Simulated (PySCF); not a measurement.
# Telling isomers of C$_{4}$H$_{10}$FNSi$_{3}$ apart by NMR

Level of theory: NMR shieldings at PBE0/pcSseg-1/GIAO, geometry: GFN2-xTB, in PySCF 2.14.0 with density-fitted response routines (one averaged value for each set of equivalent atoms, no relativistic terms, a single conformation, isolated molecule).

δ = σ(ref) − σ, references computed at the same level: ¹H (31.72 ppm), ¹³C (186.93 ppm) vs TMS. Splittings of carbon signals by F and P are missing where no couplings were computed. Where no couplings were computed, multiplicities follow the n + 1 count of equivalent neighbours, and m marks all less simple cases (inequivalent or close neighbours, rings, F or P nearby). Shifts are as computed. Against solution values, carbons near 30 ppm lie about +3 ppm off and those near 130 ppm about +5 ppm. Of 1309 compounds with measured shifts, 239 miss one by over three times the rms of a fit or turn the order of signals round; such compounds aren't used in these exercises.

(1) Tabulate the signals of `N#C/C([SiH3])=C(/C[SiH3])[SiH2]F`, `N#C[C@@H]1C[SiH2][SiH2][C@@H](F)[SiH2]1`, `C[SiH2][SiH2]/C(=C\F)[SiH2]C#N` and their relative energies.

(2) What is the quickest way to tell N#C/C([SiH3])=C(/C[SiH3])[SiH2]F from N#C[C@@H]1C[SiH2][SiH2][C@@H](F)[SiH2]1?

(3) What is the quickest way to tell N#C/C([SiH3])=C(/C[SiH3])[SiH2]F from C[SiH2][SiH2]/C(=C\F)[SiH2]C#N?

(4) What is the quickest way to tell N#C[C@@H]1C[SiH2][SiH2][C@@H](F)[SiH2]1 from C[SiH2][SiH2]/C(=C\F)[SiH2]C#N?

Results:

(1) 
```json
{"SMILES": "N#C/C([SiH3])=C(/C[SiH3])[SiH2]F", "carbon types": "3×C 1×CH2", "δC": "191.9, 123.8, 115.9, 26.5", "δH": "5.50 (m, 2H), 4.35 (s, 3H), 4.05 (t, 3H), 2.50 (q, 2H)", "E rel. (kcal/mol)": "0.0"}
{"SMILES": "N#C[C@@H]1C[SiH2][SiH2][C@@H](F)[SiH2]1", "carbon types": "1×C 2×CH 1×CH2", "δC": "126.7, 82.0, 14.0, 6.9", "δH": "5.66 (m, 1H), 4.64 (m, 1H), 4.26 (m, 1H), 4.23 (m, 1H), 4.23 (m, 1H), 4.10 (m, 1H), 4.03 (m, 1H), 2.11 (m, 1H), 1.94 (m, 1H), 1.26 (m, 1H)", "E rel. (kcal/mol)": "17.2"}
{"SMILES": "C[SiH2][SiH2]/C(=C\\F)[SiH2]C#N", "carbon types": "2×C 1×CH 1×CH3", "δC": "172.0, 123.2, 105.3, -8.4", "δH": "7.13 (m, 1H), 4.69 (s, 2H), 4.41 (t, 2H), 4.04 (m, 2H), 0.34 (t, 3H)", "E rel. (kcal/mol)": "18.9"}
```

Energies are electronic energies at PBE0/pcSseg-1 on these geometries, without zero-point or thermal terms, each for the one conformer computed, which needn't be the lowest.

(2) Both give the same number of carbon signals, but DEPT or the intensities differ. The first has a fully substituted alkene carbon (C) at 191.9 ppm, the second an sp3 CH bonded to F and 2 Si at 82.0 ppm. Their most deshielded carbons lie at 191.9 and 126.7 ppm.

(3) Both give the same number of carbon signals, but DEPT or the intensities differ. The first has a fully substituted alkene carbon (C) at 191.9 ppm, the second an alkene CH at 172.0 ppm. In the proton spectra the most deshielded non-exchanging signals are 5.50 (m, 2H) and 7.13 (m, 1H).

(4) Both give the same number of carbon signals, but DEPT or the intensities differ. The first has an sp3 CH bonded to F and 2 Si at 82.0 ppm, the second an alkene CH at 172.0 ppm. Their most deshielded carbons lie at 126.7 and 172.0 ppm. In the proton spectra the most deshielded non-exchanging signals are 5.66 (m, 1H) and 7.13 (m, 1H).

Cost: 3 timed runs behind this (PBE0/pcSseg-1 NMR shielding; inputs of 19 atoms) took 50 to 89 s of wall time each, on one thread of Arm Neoverse N1 or Arm Neoverse V1. The hosts were shared with other jobs.
